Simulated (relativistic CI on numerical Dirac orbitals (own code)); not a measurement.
**Forbidden lines of Cf86+**

Calculated at this level of theory: Dirac-Coulomb-Breit CI, separate exchange-only KLI orbitals for each configuration, model QED, unscaled Slater integrals (own radial code, finite nucleus).

CI space (outside the closed core [Ne]): 3s2, 3s 3p, 3p2, 3s 3d, 3d2, 3p 3d, 3p 4s, 3s 4s, 3d 4s, 3s 4p, 3s 4d, 3s 4f, 3s 5s, 3s 5p, 4s2, 3s 5d. Levels of other configurations are missing.

```csv
λ vac (Å),Lower,Upper,Type,A (s⁻¹),log gf
6.1359,3s 3p 3P°_0 [2],3p 3d 3F°_2 [11],E2,2.51e+09,-4.15
6.2103,3s 3p 3P°_1 [3],3p 3d 3F°_2 [11],E2,3.51e+09,-3.99
8.4026,3s 3p 3P°_0 [2],3s 3p 3P°_2 [5],E2,6.68e+08,-4.45
8.5428,3s 3p 3P°_1 [3],3s 3p 3P°_2 [5],E2,9.66e+08,-4.28
8.5428,3s 3p 3P°_1 [3],3s 3p 3P°_2 [5],M1,1.34e+10,-3.13
```

Terms are leading LS components. Brackets give the number of a level in order of energy, since labels repeat. The list gives strong lines, with weight on those to low levels. Levels whose partners in the same complex of configurations lie outside the list can be far off, and so can their lines. Rates are taken at the computed energies, electric ones in the length gauge.

At this charge energies of transitions that change n are usually good to better than 1 %, and those within a shell (Δn = 0) to a few per cent.

Task: From the table, what is the radiative lifetime of 3s 3p 3P°_2?

Result: The listed rates from this level add up to about 1.51e+10 s⁻¹, 100 % of its decay; with all channels τ = 6.62e-11 s.

LS names give the leading component of a level, which can be under half, so a name can repeat, a term be missing and a line seem to break the LS rules.

Run time: the run behind this took 0.94 s of wall time on one thread (processor not recorded).
